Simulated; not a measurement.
All-electron atom: Cf LXXI in [Ar] 3d9 4d1 (not the ground configuration).

All-electron calculation, Dirac Kohn-Sham, PBEsol, spin-unpolarised, spherical densities, finite nucleus; open shells are shared between the two j in proportion to 2j + 1; Fermi nuclear charge, rms radius 5.84 fm (estimated from 0.836 A^(1/3) + 0.57 fm). Program: a radial shooting solver on a logarithmic mesh with Libxc functionals.

Energy parts (Ry):
total: -56537.0623
kinetic: 73703.7841
electron-nucleus: -137401.0636
Hartree: 7840.3789
exchange-correlation: -680.1618

Orbitals (lengths in bohr, moments of r in powers of bohr; <r^-3> diverges for s and p1/2; r(max) is where P^2 peaks; r(90%) holds 90 % of the orbital's charge):
| orbital | occ. | eigenvalue (Ry) | r(90%) | r(max) | <r> | <r^-3> | small-component weight |
|---|---|---|---|---|---|---|---|
| 1s1/2 | 2 | -10290.90 | 0.0231 | 0.007215 | 0.01240 | - | 1.48e-01 |
| 2s1/2 | 2 | -2254.402 | 0.0812 | 0.04392 | 0.05103 | - | 3.55e-02 |
| 2p1/2 | 2 | -2195.789 | 0.0698 | 0.03069 | 0.04087 | - | 3.57e-02 |
| 2p3/2 | 4 | -1806.237 | 0.0843 | 0.04039 | 0.05186 | 44930 | 2.94e-02 |
| 3s1/2 | 2 | -820.7980 | 0.193 | 0.1230 | 0.1306 | - | 1.28e-02 |
| 3p1/2 | 2 | -794.8509 | 0.184 | 0.1131 | 0.1218 | - | 1.28e-02 |
| 3p3/2 | 4 | -698.4403 | 0.209 | 0.1314 | 0.1399 | 12230 | 1.11e-02 |
| 3d3/2 | 3.6 | -659.5226 | 0.185 | 0.10000 | 0.1197 | 2204 | 1.09e-02 |
| 3d5/2 | 5.4 | -640.2081 | 0.191 | 0.1047 | 0.1250 | 1634 | 1.04e-02 |
| 4s1/2 | 0 | -412.8014 | 0.363 | 0.2561 | 0.2561 | - | 6.12e-03 |
| 4p1/2 | 0 | -401.3453 | 0.359 | 0.2494 | 0.2498 | - | 6.05e-03 |
| 4p3/2 | 0 | -366.3721 | 0.392 | 0.2768 | 0.2749 | 4650 | 5.46e-03 |
| 4d3/2 | 0.4 | -349.8462 | 0.378 | 0.2578 | 0.2594 | 854.6 | 5.28e-03 |
| 4d5/2 | 0.6 | -342.6396 | 0.386 | 0.2648 | 0.2660 | 621.8 | 5.15e-03 |
| 4f5/2 | 0 | -325.4215 | 0.345 | 0.2080 | 0.2360 | 181.4 | 4.79e-03 |
| 4f7/2 | 0 | -322.9389 | 0.349 | 0.2108 | 0.2391 | 169.3 | 4.73e-03 |
| 5d3/2 | 0 | -217.8036 | 0.623 | 0.4648 | 0.4406 | 426.0 | 3.19e-03 |
| 5d5/2 | 0 | -214.2622 | 0.633 | 0.4738 | 0.4487 | 307.8 | 3.13e-03 |

The highest occupied level is 4d5/2 at -4661.8 eV. The configuration is held as typed, so some empty levels lie below it. The density falls to 0.001 e/bohr^3 at r = 0.66 bohr. Summed over all electrons, <r^2> = 0.4266 bohr^2, which gives a Langevin (diamagnetic) susceptibility term of -0.338 x 10^-6 cm^3/mol. The electron density at the nucleus is 1.014e+07 e/bohr^3.

The calculation behind this needed 0.08 s of wall time on one thread (processor not recorded).
